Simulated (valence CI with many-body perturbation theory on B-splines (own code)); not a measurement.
## Energy levels of Og¹⁵⁺

Computed by valence CI with perturbative core correlation (CI+MBPT): three valence electrons over a frozen Dirac-Fock core [Rn] 5f14, radial functions for each j: 9 s, 9 p, 10 d, 8 f, 5 g, 3 h, 1 i, with the one-electron correlation potential Σ1, the two-electron term Σ2, the three-electron term Σ3, Breit, model QED; selected CI, second order for the rest (own B-spline code, finite nucleus).

No measured spectrum was set against this ion. As an estimate, terms of the open shell hold to 2 to 4 % of their energy, and close levels can change places. Core correlation moves these levels by up to 12000 cm⁻¹, and in measured spectra 5 to 20 % of such shifts remained as error; rates that hang on mixing are uncertain with them. The list stops below the first excitations out of the core. The start configuration was taken from a lighter ion of the sequence.

Levels 1 to 30 of 30, with energies above the lowest level, (6d3/2^3) J=3/2. "Leading %" is the weight of the configuration and term that name the level; weights of strongly mixed levels are sums over their largest components and can fall short. In the jj column 3d3/2^4 stands for four electrons in 3d with j = 3/2. Lifetimes count E1, E2, E3, M1 and M2 decay at the calculated energies, and are blank where another channel may lead or the interval is too uncertain; long ones can be off by a factor of two.

```
No.  Configuration  Term     J  E (cm⁻¹)  Leading %  Second component  Lifetime             Leading jj
  1            6d³    ⁴F   3/2         0         46       38 % 6d³ ²D                   6d3/2^3 (98 %)
  2            6d³    ⁴F   5/2     65815         82       15 % 6d³ ²D    146 μs   6d3/2^2 6d5/2 (99 %)
  3            6d³    ⁴P   3/2     72363         38       32 % 6d³ ⁴F    185 μs   6d3/2^2 6d5/2 (98 %)
  4            6d³    ²G   7/2     78370         49       33 % 6d³ ⁴F   21.3 ms   6d3/2^2 6d5/2 (97 %)
  5            6d³    ⁴P   1/2     78480         57       42 % 6d³ ²P    475 μs   6d3/2^2 6d5/2 (99 %)
  6            6d³    ²H   9/2     79044         46       41 % 6d³ ²G             6d3/2^2 6d5/2 (99 %)
  7            6d³    ²D   5/2    105650         42       34 % 6d³ ⁴P   1.14 ms   6d3/2^2 6d5/2 (95 %)
  8            6d³    ⁴F   7/2    142780         65       32 % 6d³ ²G   78.2 μs   6d3/2 6d5/2^2 (98 %)
  9            6d³    ⁴F   9/2    148720         51       41 % 6d³ ²H    135 μs   6d3/2 6d5/2^2 (98 %)
 10            6d³    ⁴P   3/2    153360         41       37 % 6d³ ²D   66.1 μs   6d3/2 6d5/2^2 (99 %)
 11            6d³    ²P   1/2    155560         57       43 % 6d³ ⁴P    103 μs   6d3/2 6d5/2^2 (99 %)
 12            6d³    ⁴P   5/2    158620         40       34 % 6d³ ²D    125 μs   6d3/2 6d5/2^2 (95 %)
 13            6d³    ²H  11/2    160330        100                      326 μs  6d3/2 6d5/2^2 (100 %)
 14            6d³    ²D   5/2    168450         47       39 % 6d³ ²F    206 μs   6d3/2 6d5/2^2 (97 %)
 15            6d³    ²F   7/2    169580         78       19 % 6d³ ²G    252 μs   6d3/2 6d5/2^2 (98 %)
 16            6d³    ²D   3/2    192080         77       18 % 6d³ ²P    119 μs   6d3/2 6d5/2^2 (94 %)
 17            6d³    ²G   9/2    225250         50       37 % 6d³ ⁴F   65.1 μs         6d5/2^3 (98 %)
 18            6d³    ²D   3/2    239460         45       38 % 6d³ ²P   62.8 μs         6d5/2^3 (94 %)
 19            6d³    ²D   5/2    252600         60       21 % 6d³ ²F   49.4 μs         6d5/2^3 (96 %)
 20          6d²7s    ⁴F   3/2    297840         78     20 % 6d²7s ²D   7.73 μs      6d3/2^2 7s (98 %)
 21          6d²7s    ⁴F   5/2    305320         44     28 % 6d²7s ²F   4.62 μs      6d3/2^2 7s (97 %)
 22          6d²7s    ⁴P   1/2    328290         58     27 % 6d²7s ²S   4.32 μs      6d3/2^2 7s (96 %)
 23          6d²7s    ⁴F   7/2    372160         87     11 % 6d²7s ²F   4.69 μs  6d3/2 6d5/2 7s (98 %)
 24          6d²7s    ⁴F   5/2    377140         53     18 % 6d²7s ²F   4.66 μs  6d3/2 6d5/2 7s (98 %)
 25          6d²7s    ⁴P   3/2    384320         84      9 % 6d²7s ²D   4.58 μs  6d3/2 6d5/2 7s (99 %)
 26          6d²7s    ²F   5/2    388930         47     38 % 6d²7s ⁴P   3.38 μs  6d3/2 6d5/2 7s (99 %)
 27          6d²7s    ²G   9/2    389760         63     37 % 6d²7s ⁴F   4.17 μs  6d3/2 6d5/2 7s (96 %)
 28          6d²7s    ²P   3/2    396910         46     31 % 6d²7s ²D   3.53 μs  6d3/2 6d5/2 7s (95 %)
 29          6d²7s    ²G   7/2    397250         73     26 % 6d²7s ²F   3.91 μs  6d3/2 6d5/2 7s (99 %)
 30          6d²7s    ²P   1/2    402240         72     25 % 6d²7s ⁴P   3.18 μs  6d3/2 6d5/2 7s (97 %)
```

The ionisation energy to 6d² ³F2 of the next ion comes out as 274.09 eV. All 30 levels together are meant to be complete up to 418200 cm⁻¹.

The run behind this needed 2 min of wall time on one thread of Arm Neoverse V1. The host was shared, so the time is rough.
